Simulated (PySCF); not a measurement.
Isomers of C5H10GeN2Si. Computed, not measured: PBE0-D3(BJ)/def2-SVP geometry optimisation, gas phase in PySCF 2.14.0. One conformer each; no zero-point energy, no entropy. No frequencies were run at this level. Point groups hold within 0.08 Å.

Question: Rank from lowest to highest electronic energy at this level (kcal/mol).
A. `[SiH3:1][NH:2][GeH2:3][c:4]1[cH:5][cH:6][n:7][cH:8][cH:9]1` with Si1–N2–Ge3–C4 71°, N2–Ge3–C4–C5 -83°
B. `[CH2:1]=[CH:2][c:3]1[cH:4][n:5]([GeH3:6])[n:7][c:8]1[SiH3:9]` with C1–C2–C3–C4 -3°

Answer: A (0.0), B (36.6).

As drawn, the lower has an N–H bond, which the higher lacks; the higher has an N–N linkage, an Si–C bond and a C=C bond outside aromatic rings, which the lower lacks.

```
                    SMILES       E (Eh)  E rel (kcal/mol)  dipole (D)  point group       A, B, C (MHz)
[SiH3][NH][GeH2][c]1ccncc1  -2671.26444               0.0        2.00           C1  1727, 574.8, 490.3
C=Cc1c[n]([GeH3])nc1[SiH3]  -2671.20614              36.6        3.02      near Cs  1503, 504.8, 381.4
```

Question: How do the relative energies change in single points at PBE0/pcSseg-1 (no added dispersion term) on the same geometries?

Answer: 
| SMILES | PBE0-D3(BJ)/def2-SVP (kcal/mol) | PBE0/pcSseg-1 (kcal/mol) | shift |
| --- | --- | --- | --- |
| [SiH3][NH][GeH2][c]1ccncc1 | 0.0 | 0.0 | 0.0 |
| C=Cc1c[n]([GeH3])nc1[SiH3] | 36.6 | 37.0 | +0.4 |

Each column counts from its own lowest isomer. The order is unchanged; the largest shift is 0.4 kcal/mol.

Wall time of the runs with 19 atoms in the input: PBE0/pcSseg-1 NMR shielding (2 runs), 2 to 2.7 min each; PBE0-D3(BJ)/def2-SVP geometry optimisation (2 runs), 10 to 16 min each. They ran on one thread of Arm Neoverse N1 or Intel Xeon at 2.5 GHz. Each time covers all that its run computed. The hosts were shared with other jobs, which can slow a run.
